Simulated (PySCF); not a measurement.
Isomers of C6H11F3, mass 140.081 u with the commonest isotopes. Theory: PySCF 2.14.0, PBE0-D3(BJ)/def2-SVP geometry optimisation, gas phase. One conformer each, none proved a minimum here; rigid rotors.

Question: Order these by rotational constant C, smallest first.
A. `[CH3:1][CH:2]([CH3:3])[C@H:4]([CH3:5])[C:6]([F:7])([F:8])[F:9]` with C1–C2–C4–C5 -73°
B. `[CH3:1][CH2:2][CH2:3][CH2:4][CH2:5][C:6]([F:7])([F:8])[F:9]` with C1–C2–C3–C4 179°, C2–C3–C4–C5 180°, C3–C4–C5–C6 178°
C. `[CH3:1][CH2:2][CH2:3][C@@H:4]([CH3:5])[C:6]([F:7])([F:8])[F:9]` with C1–C2–C3–C4 176°, C2–C3–C4–C5 66°
D. `[CH3:1][C:2]([CH3:3])([CH2:4][F:5])[CH2:6][CH:7]([F:8])[F:9]` with C1–C2–C4–F5 -177°, C1–C2–C6–C7 -179°, C2–C6–C7–F8 -67°
E. `[CH3:1][CH2:2][C@@:3]([CH3:4])([F:5])[CH2:6][CH:7]([F:8])[F:9]` with C1–C2–C3–C4 67°, C2–C3–C6–C7 -59°, C3–C6–C7–F8 74°

Answer: B (537.5 MHz), C (776.5 MHz), E (923.8 MHz), D (993.4 MHz), A (1078 MHz).

Question: Order these by rotational constant A, smallest first.
A. `[CH3:1][CH2:2][CH2:3][C@@H:4]([CH3:5])[C:6]([F:7])([F:8])[F:9]` with C1–C2–C3–C4 176°, C2–C3–C4–C5 66°
B. `[CH3:1][CH:2]([CH3:3])[C@H:4]([CH3:5])[C:6]([F:7])([F:8])[F:9]` with C1–C2–C4–C5 -73°
C. `[CH3:1][CH2:2][CH2:3][CH2:4][CH2:5][C:6]([F:7])([F:8])[F:9]` with C1–C2–C3–C4 179°, C2–C3–C4–C5 180°, C3–C4–C5–C6 178°
D. `[CH3:1][C:2]([CH3:3])([CH2:4][F:5])[CH2:6][CH:7]([F:8])[F:9]` with C1–C2–C4–F5 -177°, C1–C2–C6–C7 -179°, C2–C6–C7–F8 -67°

Answer: D (2115 MHz), B (2373 MHz), A (2815 MHz), C (4410 MHz).

Question: Order these by dipole moment, smallest first.
A. `[CH3:1][C:2]([CH3:3])([CH2:4][F:5])[CH2:6][CH:7]([F:8])[F:9]` with C1–C2–C4–F5 -177°, C1–C2–C6–C7 -179°, C2–C6–C7–F8 -67°
B. `[CH3:1][CH:2]([CH3:3])[C@H:4]([CH3:5])[C:6]([F:7])([F:8])[F:9]` with C1–C2–C4–C5 -73°
C. `[CH3:1][CH2:2][CH2:3][CH2:4][CH2:5][C:6]([F:7])([F:8])[F:9]` with C1–C2–C3–C4 179°, C2–C3–C4–C5 180°, C3–C4–C5–C6 178°

Answer: B (2.18 D), C (2.37 D), A (3.20 D).

| SMILES | point group | Ia (u·Å²) | Ib (u·Å²) | Ic (u·Å²) | κ | μa (D) | μb (D) | μc (D) |
| --- | --- | --- | --- | --- | --- | --- | --- | --- |
| CC(C)(CF)CC(F)F | C1 | 238.90 | 461.12 | 508.74 | -0.82 | 2.79 | 1.13 | 1.09 |
| CC(C)[C@H](C)C(F)(F)F | C1 | 212.99 | 445.15 | 468.72 | -0.91 | 2.00 | 0.83 | 0.24 |
| CCCCCC(F)(F)F | near Cs | 114.61 | 929.49 | 940.20 | -1.00 | 2.23 | 0.80 | 0.06 |
| CCC[C@@H](C)C(F)(F)F | C1 | 179.56 | 581.65 | 650.82 | -0.91 | 2.02 | 1.05 | 0.42 |
| CC[C@@](C)(F)CC(F)F | C1 | 238.05 | 443.23 | 547.06 | -0.64 | 1.84 | 0.06 | 1.07 |

Time and hardware: 5 timed runs behind this (PBE0-D3(BJ)/def2-SVP geometry optimisation; inputs of 20 atoms) took 72 s to 6.2 min of wall time each (median 2.4 min), on one thread of various AMD EPYC and Arm Neoverse processors. The hosts were shared, so the times are rough.
